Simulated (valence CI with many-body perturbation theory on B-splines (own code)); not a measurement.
Values are calculated unless marked as measured or tabulated.
Bk XCI: what each term of the Hamiltonian does

Method: relativistic CI+MBPT: five valence electrons over a frozen Dirac-Fock core [He], radial functions for each j: 9 s, 9 p, 8 d, 6 f, 3 g, 1 h, with the one-electron correlation potential Σ1, the two-electron term Σ2, the three-electron term Σ3, Breit, model QED; selected CI, second order for the rest (own B-spline code, finite nucleus).

No measured spectrum was set against this ion. As an estimate, large intervals hold to a few tenths of a per cent, small ones and those within an open d or f shell to about a per cent. Among the levels kept, up to 1500 cm⁻¹ of a level comes from second order outside the variational space, and about a tenth of that is noise between levels of different J, which matters for small intervals.

Each rung adds one term. CI alone is the Dirac-Coulomb CI over the frozen core; QED comes last and gives the full result, which names the levels. Energies are above (2s^2 2p1/2^2 2p3/2) J=3/2 on the same rung, in eV.

Levels are named by their leading jj configuration (3d3/2^4 stands for four electrons in 3d with j = 3/2), which in mixed levels can hold well under half, so a name can repeat and another be missing. Letters in brackets count levels of one name in rising energy.

| Level | CI alone | Σ1 | Σ2 | Σ3 | Breit | QED | Full |
| --- | --- | --- | --- | --- | --- | --- | --- |
| (2s^2 2p1/2 2p3/2^2) J=3/2 | 5209 | +0.5 | +0.1 | -0.1 | -64.5 | +1.9 | 5147 |
| (2s^2 2p1/2 2p3/2^2) J=5/2 | 5252 | +0.5 | +0.1 | -0.2 | -88.1 | +1.9 | 5166 |
| (2s^2 2p1/2 2p3/2^2) J=1/2 | 5307 | +0.5 | +0.3 | -0.2 | -57.6 | +1.8 | 5252 |
| (2s 2p1/2^2 2p3/2^2) J=5/2 | 5771 | -0.1 | -0.4 | -0.3 | -31.3 | -46.2 | 5692 |
| (2s 2p1/2^2 2p3/2^2) J=1/2 | 5904 | -0.1 | -0.4 | -0.4 | -5.6 | -46.3 | 5852 |
| (2s 2p1/2^2 2p3/2^2) J=3/2 | 5921 | -0.1 | -0.7 | -0.5 | -19.8 | -46.3 | 5853 |
| (2s^2 2p3/2^3) J=3/2 | 10542 | +1.1 | +0.2 | -0.3 | -124.5 | +3.3 | 10422 |
| (2s 2p1/2 2p3/2^3) J=3/2 [a] | 11013 | +0.5 | -0.1 | -0.4 | -79.7 | -44.5 | 10889 |
| (2s 2p1/2 2p3/2^3) J=5/2 | 11083 | +0.5 | -0.2 | -0.4 | -106.6 | -44.5 | 10932 |
| (2s 2p1/2 2p3/2^3) J=1/2 | 11168 | +0.5 | -0.4 | -0.5 | -78.8 | -44.6 | 11044 |
| (2s 2p1/2 2p3/2^3) J=3/2 [b] | 11182 | +0.5 | -0.4 | -0.5 | -91.5 | -44.6 | 11046 |
| (2p1/2^2 2p3/2^3) J=3/2 | 11777 | -0.1 | -1.0 | -0.7 | -35.0 | -92.3 | 11648 |
| (2s^2 2p1/2^2 3s) J=1/2 | 14892 | +0.2 | +0.3 | -0.3 | -15.3 | +6.5 | 14883 |
| (2s^2 2p1/2^2 3p1/2) J=1/2 | 15058 | +0.1 | +0.2 | -0.3 | -0.8 | -7.6 | 15050 |
| (2s 2p3/2^4) J=1/2 | 16414 | +1.0 | 0.0 | -0.5 | -135.9 | -42.9 | 16235 |
| (2s^2 2p1/2^2 3p3/2) J=3/2 | 16611 | +0.2 | +0.1 | -0.3 | -20.3 | -6.7 | 16584 |
| (2s^2 2p1/2^2 3d3/2) J=3/2 | 16736 | +0.3 | +0.2 | -0.2 | -20.2 | -9.2 | 16707 |
| (2p1/2 2p3/2^4) J=1/2 | 17038 | +0.4 | -0.6 | -0.7 | -99.2 | -91.3 | 16847 |
| (2s^2 2p1/2^2 3d5/2) J=5/2 | 17101 | +0.3 | +0.2 | -0.2 | -28.5 | -8.5 | 17065 |

The middle columns are the shifts that each term adds.

How does the ionisation energy move along the ladder, and which term matters most?

CI alone 29832, + Σ1 29832, + Σ2 29832, + Σ3 29832, + Breit 29802, + QED 29793 eV. The largest step is Breit, -30 eV. NIST lists 29800 ± 300 eV (theoretical).

Cost: the calculation behind this needed 2.8 min (wall time) on one thread of Arm Neoverse V1. The host was shared with other jobs.
